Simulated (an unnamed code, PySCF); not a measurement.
This PySCF input computes a PBE/def2-TZVPD energy:

```python
from pyscf import gto, scf, dft

mol = gto.M(
    atom='''
    Sb   -0.00000000   -0.00000000   -0.59102357
    Cl    0.00000000    0.00000000    1.77307070
    ''',
    basis='def2-tzvpd',
    ecp='def2-tzvp',
    charge=0,
    spin=2,
    symmetry='C2v',
    verbose=4,
)

mf = dft.UKS(mol, xc='pbe').density_fit(auxbasis='def2-universal-jkfit')
mf.grids.level = 3
mf.conv_tol = 1e-9
mf.max_cycle = 100
mf.max_memory = 1500
mf.kernel()
if not mf.converged:
    mf = mf.newton()
    mf.kernel(mf.make_rdm1())
mf.analyze()
```

Write the same calculation for the unnamed code and say what it gives.


Unnamed-code input:
```yaml
crystal:
  periodic: [false, false, false]
  atoms:
    - {symbol: Sb, position_ang: [-0.00000000, -0.00000000, -0.59102357]}
    - {symbol: Cl, position_ang: [0.00000000, 0.00000000, 1.77307070]}
basis:
  gaussian:
    orbitals: def2-TZVPD
hamiltonian:
  xc: {name: PBE}
magnetization: {spin_polarized: true, initial_magnetization: 2}
output: {forces: true}
```
It gives -700.29217 Eh, and PySCF -700.29219 Eh, a difference of 0.02 mEh, from the treatment of integrals and grids.
